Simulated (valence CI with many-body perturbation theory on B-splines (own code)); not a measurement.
Values are calculated unless marked as measured or tabulated.
# Ds VII: what the settings do

Method: relativistic CI+MBPT: four valence electrons over a frozen Dirac-Fock core [Rn] 5f14, radial functions for each j: 6 s, 6 p, 5 d, 5 f, 1 g, with the one-electron correlation potential Σ1, the two-electron term Σ2, the three-electron term Σ3, Breit, model QED; selected CI, second order for the rest, scaled by the run's own slope (own B-spline code, finite nucleus).

No measured levels were compared; by estimate terms of the open shell hold to 2 to 4 % of their energy, and close levels can change places; different configurations can be misplaced against each other by 1,000 to 8,000 cm⁻¹. Only levels of the ground parity were solved; by the run's estimate the other parity begins above the list, which can be wrong where configurations are misplaced. The start configuration was taken from a lighter ion of the sequence.

The reference run has the lowest level (6d3/2^4) J=0 and an ionisation energy of 83.6946 eV. Its largest variational space holds 10000 state functions.

Levels are named by their leading jj configuration (3d3/2^4 stands for four electrons in 3d with j = 3/2), which in mixed levels can hold well under half, so a name can repeat and another be missing. Letters in brackets count levels of one name in rising energy.

Changed runs:
A. size limit of the variational space 10000 → 3000; second order for the rest on → off
B. natural orbitals for correlation on → off
C. core polarisation of operators on → off; factor on the speed of light 1 → 10; QED terms on → off
D. Davidson tolerance 2e-05 → 0.03 (bad on purpose)

Excitation energies of the reference run in cm⁻¹, and shifts in cm⁻¹:

| Level | Reference | A | B | D |
| --- | --- | --- | --- | --- |
| (6d3/2^3 6d5/2) J=1 | 19672 | +113 | -432 | -0.4 |
| (6d3/2^3 6d5/2) J=2 | 29429 | +262 | -148 | -2.5 |
| (6d3/2^3 6d5/2) J=4 | 31618 | +383 | +419 | -2.2 |
| (6d3/2^3 6d5/2) J=3 | 33553 | +299 | +169 | -2.4 |
| (6d3/2^2 6d5/2^2) J=0 | 47902 | +3.0 | -294 | +21 |
| (6d3/2^2 6d5/2^2) J=2 [a] | 49907 | +307 | +308 | -3.3 |
| (6d3/2^2 6d5/2^2) J=4 [a] | 50929 | +250 | -5.2 | -1.9 |
| (6d3/2^2 6d5/2^2) J=3 [a] | 52323 | +302 | +209 | -2.5 |
| (6d3/2^2 6d5/2^2) J=1 | 55640 | +203 | +90 | -0.8 |
| (6d3/2^2 6d5/2^2) J=5 | 56942 | +266 | +559 | -1.8 |
| (6d3/2^2 6d5/2^2) J=6 | 60315 | +63 | +818 | -2.2 |
| (6d3/2^2 6d5/2^2) J=2 [b] | 60856 | +362 | +488 | -3.7 |
| Ionisation energy (eV) | 83.6946 | -0.00033 | -0.1003 | +0.0028 |

Run C ends with another lowest level, (6d3/2^2 6d5/2^2) J=0, and an ionisation energy of 85.5635 eV.

Time and hardware: 5 timed runs behind this needed 50 to 70 s of wall time each (median 60 s), on one thread of Arm Neoverse V2. The hosts were shared with other jobs, which can slow a run.
